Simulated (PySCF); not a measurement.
Structure elucidation problem

An unknown has the formula C2H8BN. Its calculated NMR data are:

1H NMR (500 MHz, computed): δ 6.50 (dd, J = 19.8, 13.4 Hz, 1H), 5.83 (dd, J = 19.8, 5.6 Hz, 1H), 5.73 (dd, J = 13.4, 5.6 Hz, 1H), 2.58 (br, 2H), 2.44 (br s, 3H).

13C{1H} NMR (computed): δ 157.0 (CH), 135.5 (CH2).

- NMR shieldings at PBE0/pcSseg-1/GIAO
- geometry: PBE0-D3(BJ)/def2-SVP
- B3LYP/pcJ-1 coupling constants (spin–dipole term only in couplings to heteroatoms)
- run in PySCF
- no solvent model, one conformer, fast rotation and ring inversion assumed for equivalent nuclei, no relativistic terms

References, each an isolated molecule treated in the same way: 1H (σref 31.27), 13C (σref 184.41) vs TMS.

Task: Choose the structure that fits.
A. BNCC
B. BN(C)C
C. C=C[BH2-][NH3+]
D. CB(C)N

Result: C. 

- 2 carbon signals for 2 carbons: no two carbons are equivalent.
- Carbon types of the structure: 1 × CH, 1 × CH2, leaving 5 H on heteroatoms.
- δC 157.0: alkene CH; as expected for a trigonal carbon in a double bond.
- δC 135.5: terminal =CH2 carbon; an sp2 carbon of a C=C bond.
- δH 6.50: hydrogen on an alkene CH; olefinic region.
- δH 5.83, 5.73: hydrogen on a terminal =CH2 carbon; a vinylic proton, deshielded by the sp2 carbon and the C=C anisotropy.
- δH 2.44: hydrogen on a donor nitrogen of a Lewis adduct; exchangeable, gas-phase position.
- The protons at 5.83 and 6.50 share a coupling of 19.8 Hz (vicinal, trans across C=C).
- The protons at 5.73 and 6.50 share a coupling of 13.4 Hz (vicinal, cis across C=C).
- The protons at 6.50 and 2.58 share a coupling of 6.4 Hz (vicinal).
- The protons at 5.83 and 5.73 share a coupling of 5.6 Hz (geminal).

The others: BNCC would give 3 signals for carbon-bound and other non-exchanging H, not 4; BN(C)C would give 1 carbon signal, not 2; CB(C)N would give 1 carbon signal, not 2.

OH/NH shifts are gas-phase values; hydrogen bonding in solution moves them, usually downfield. Hydrogens on boron are broadened and split by 11B (spin 3/2, 80 %) and 10B (spin 3). A carbon bonded to boron is broadened by the quadrupolar boron nucleus and is often missing from a measured spectrum. Multiplet labels drop couplings under 1 Hz and merge nearly equal ones. Unscaled 3J(H,H) at this level run about 10 % above measured values. Shifts are as computed. Against solution values, carbons near 30 ppm lie about +2 ppm off and those near 130 ppm about +5 ppm. Of 1211 compounds with measured shifts, 218 miss one by over three times the rms of a fit or turn the order of signals round; such compounds aren't used in these exercises. Couplings to exchangeable protons are dropped.

Wall time of the runs with 12 atoms in the input: PBE0/pcSseg-1 NMR shielding (4 runs), 6.7 to 15 s each; B3LYP/pcJ-1 indirect spin-spin coupling, 24 s. They ran on one thread of Arm Neoverse N1 or Intel Xeon at 2.7 GHz (where recorded). Each time covers all that its run computed. Some hosts were shared with other jobs, which can slow a run.
